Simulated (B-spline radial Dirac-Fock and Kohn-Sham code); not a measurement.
Form factor and incoherent scattering function of Au¹³⁺

System: gold as Au¹³⁺, configuration [Kr] 4d10 4f14 5s2 5p4.

Input file task.json (cfg lists n, l and occupation; rrms is the nuclear radius in fm):

```json
{"items": [{
  "Z": 79,
  "q": 13,
  "cfg": [[1, 0, 2], [2, 0, 2], [2, 1, 6], [3, 0, 2], [3, 1, 6], [3, 2, 10], [4, 0, 2], [4, 1, 6], [4, 2, 10], [4, 3, 14], [5, 0, 2], [5, 1, 4]],
  "A": 197,
  "rrms": 5.4371,
  "do": ["scatter"],
  "s": [0.0, 0.05, 0.07, 0.09, 0.11, 0.14, 0.17, 0.22, 0.27, 0.34, 0.43, 0.55, 0.69, 0.87, 1.09, 1.37, 1.73, 2.18, 2.74, 3.46, 4.35, 5.48, 6.9],
  "pz": [0, 0.1, 0.13, 0.18, 0.24, 0.33, 0.44, 0.59, 0.79, 1.1, 1.4, 1.9, 2.6, 3.5, 4.7, 6.3, 8.5, 11.0, 15.0, 21.0, 28.0],
  "hv_scatter": [2000, 5000, 17479.3, 20000, 50000, 100000, 500000, 1000000]
}]}
```

Launch: `python xray_run.py task.json out`

Model: configuration-average Dirac-Fock orbitals. Program: a radial atomic solver. f₀ is the Fourier transform of the spherical electron density, S the Waller-Hartree incoherent function, and s = sin θ/λ. The electron scattering factor follows from the Mott-Bethe formula f_e = 0.023934 Å⁻¹·(Z − f₀)/s².

```csv
s (Å⁻¹),f₀,S,f_e (Å)
0,66.000,0.000,–
0.05,65.735,0.248,126.996
0.07,65.482,0.481,66.027
0.09,65.149,0.786,40.927
0.11,64.738,1.157,28.211
0.14,63.981,1.824,18.340
0.17,63.070,2.604,13.193
0.22,61.250,4.090,8.777
0.27,59.125,5.719,6.525
0.34,55.796,8.085,4.804
0.43,51.232,11.075,3.594
0.55,45.230,14.795,2.672
0.69,38.935,18.701,2.014
0.87,32.268,23.101,1.478
1.09,26.075,27.762,1.066
1.37,20.680,32.889,0.744
1.73,16.638,38.544,0.499
2.18,13.766,44.154,0.329
2.74,10.977,48.935,0.217
3.46,7.986,52.910,0.142
4.35,5.812,56.207,0.093
5.48,4.612,59.004,0.059
6.9,3.660,61.245,0.038
```

f₀ starts at the number of electrons, 66, and has fallen to half at s ≈ 0.85 Å⁻¹. The sum of ⟨r²⟩ over the electrons is 14.46 bohr². For an ion f_e diverges as s goes to zero, because of the net charge.

Values without a named source are computed, but for edge energies of neutral atoms, which are taken from tables.
